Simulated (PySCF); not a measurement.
Molecule: SMILES [O](C)[GeH2][SiH2]P, CH$_{9}$GeOPSi.

Atom-mapped SMILES (the numbers label the heavy atoms): `[CH3:1][O:2][GeH2:3][SiH2:4][PH2:5]` (H(Xn): hydrogen on atom n).

Geometry PBE0-D3(BJ)/def2-SVP throughout; GIAO in PySCF 2.14, gas phase, one conformer, non-relativistic; equivalent atoms averaged; functional PBE0.

Q: How do the absolute shieldings σ depend on the basis set? (ppm; last column core-seconds on shared hosts with different chips, so compare them loosely)

A: 
```
basis set  functions     C1     O2     Ge3    Si4     P5  H(Ge3)  H(C1)  H(Si4)  H(P5)  core-s
   STO-3G         55  185.1  443.1  2038.3  586.9  732.1   30.25  30.97   31.06  32.64     6.5
    6-31G         89  145.6  342.6  1670.4  512.9  665.2   27.04  28.93   28.88  31.22      12
   6-31G*        114  139.9  341.0  1545.5  473.7  633.0   26.41  28.47   27.61  30.30      16
  cc-pVDZ        136  142.7  343.3  1566.4  490.0  654.5   26.11  27.83   27.07  29.80      19
 def2-SVP        141  140.5  346.1  1496.1  487.3  655.3   26.16  27.98   27.08  29.79      18
 pcSseg-1        168  127.7  345.1  1369.2  434.9  611.2   26.17  27.73   26.98  29.52      16
def2-TZVP        238  130.3  342.2  1407.9  417.8  593.8   26.11  27.96   26.90  29.59      42
```

Q: Which nucleus moves most, in ppm?

A: Ge3 (germanium bonded to O, Si, 2 H): from 1369.2 ppm with pcSseg-1 to 2038.3 ppm with STO-3G. The smallest spread is 3.12 ppm, at H(P5). Proton shifts span only some 12 ppm, so a few tenths of a ppm matter as much there as several ppm in carbon.

Q: Taking the largest basis, def2-TZVP (238 functions), as the yardstick, rank the others by their worst heavy-atom deviation.

A: pcSseg-1 38.7 ppm (168 functions), def2-SVP 88.2 ppm (141 functions), 6-31G* 137.5 ppm (114 functions), cc-pVDZ 158.5 ppm (136 functions), 6-31G 262.5 ppm (89 functions), STO-3G 630.4 ppm (55 functions).

Relativistic effects, spin–orbit coupling among them, are left out; they matter for Ge and for the light atoms bonded to it.

A small basis that lands close on one nucleus may do so by chance; judge by the trend and by all nuclei.
